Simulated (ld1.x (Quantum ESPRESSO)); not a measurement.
# Debugging a pseudopotential input (arsenic, ld1.x (Quantum ESPRESSO) 7.5)

Command:

```bash
ld1.x < As.in > As.out
```

Input:

```
&input
   title='As', zed=33., rel=1, dft='PBE', iswitch=3, rmax=500.,
   config='[Ar] 3d10 4s2 4p2',
   nld=3, rlderiv=2.35, eminld=-6.0, emaxld=5.0, deld=0.02
 /
 &inputp
   pseudotype=3, tm=.true., lloc=-1, rcloc=0.95,
   nlcc=.false.,
   file_pseudopw='As.UPF', file_wfcaegen='ae.wfc', file_wfcncgen='nc.wfc', file_beta='beta', file_chi='chi', file_wfcusgen='us.wfc'
 /
6
4S  1  0   2.00   0.00  1.35  1.55  0.0
4S  1  0   0.00   0.65  1.35  1.55  0.0
4P  2  1   2.00   0.00  1.60  2.15  0.0
4P  2  1   0.00  -0.55  1.60  2.15  0.0
3D  3  2  10.00   0.00  0.70  0.75  0.0
3D  3  2   0.00  -2.80  0.70  0.75  0.0
 &test
   configts(1)='3d10 4s2 4p2'
 /
```

Output (end):

```
     Encl =  -10874.869791 Ry,   -5437.434895 Ha, -147960.141122 eV
     Eh   =    1912.576711 Ry,     956.288355 Ha,   26021.931798 eV
     Exc  =    -166.699843 Ry,     -83.349921 Ha,   -2268.066907 eV

     normalization and overlap integrals

     s(1S/1S) =  1.000000  <r> =   0.0455  <r2> =    0.0028  r(max) =   0.0296
     s(2S/2S) =  1.000000  <r> =   0.2028  <r2> =    0.0485  r(max) =   0.1701
     s(2P/2P) =  1.000000  <r> =   0.1772  <r2> =    0.0385  r(max) =   0.1358
     s(3S/3S) =  1.000000  <r> =   0.5982  <r2> =    0.4125  r(max) =   0.5239
     s(3P/3P) =  1.000000  <r> =   0.6171  <r2> =    0.4475  r(max) =   0.5239
     s(3D/3D) =  1.000000  <r> =   0.6773  <r2> =    0.5797  r(max) =   0.4740
     s(4S/4S) =  1.000000  <r> =   1.8749  <r2> =    4.0210  r(max) =   1.5936
     s(4P/4P) =  1.000000  <r> =   2.3132  <r2> =    6.2065  r(max) =   1.8984

     ------------------------ End of All-electron run ------------------------

     --------------------- Generating US pseudopotential ---------------------

      Generating local potential from pseudized AE potential:
      Matching radius rcloc =   0.9500

      Local pseudo, rcloc= 0.955 Estimated cut-off energy=    26.63 Ry

      Wfc   4S  rcut= 1.355  Using Troullier-Martins method
      Wfc-us  4S rcutus= 1.535  Estimated cut-off energy=    18.57 Ry

      Wfc   4S  rcut= 1.355  Using Troullier-Martins method
      Wfc-us  4S rcutus= 1.535  Estimated cut-off energy=    22.31 Ry

      Wfc   4P  rcut= 1.614  Using Troullier-Martins method
      Wfc-us  4P rcutus= 2.124  Estimated cut-off energy=    16.93 Ry
     Message from routine find_coeff:
     giving up minimization, the error is still        NaN

      Wfc   4P  rcut= 1.614  Using Troullier-Martins method
     Message from routine find_qi:
     qmax not found

 %%%%%%%%%%%%%%%%%%%%%%%%%%%%%%%%%%%%%%%%%%%%%%%%%%%%%%%%%%%%%%%%%%%%%%%%%%%%%%
     Error in routine compute_phius (1):
     problems with find_qi
 %%%%%%%%%%%%%%%%%%%%%%%%%%%%%%%%%%%%%%%%%%%%%%%%%%%%%%%%%%%%%%%%%%%%%%%%%%%%%%

     stopping ...
```

Question: This input was made by a single change from one that runs to its end. What was changed?

Answer: The change: mesh end rmax=500.. The program stops during the generation: "compute_phius: problems with find_qi". Messages: giving up minimization, the error is still        NaN; qmax not found.

Of two timed runs behind this (1 unconverged or failed), the shorter lasted 0.75 s of wall time and the longer 4.3 s, on one thread (processor not recorded).
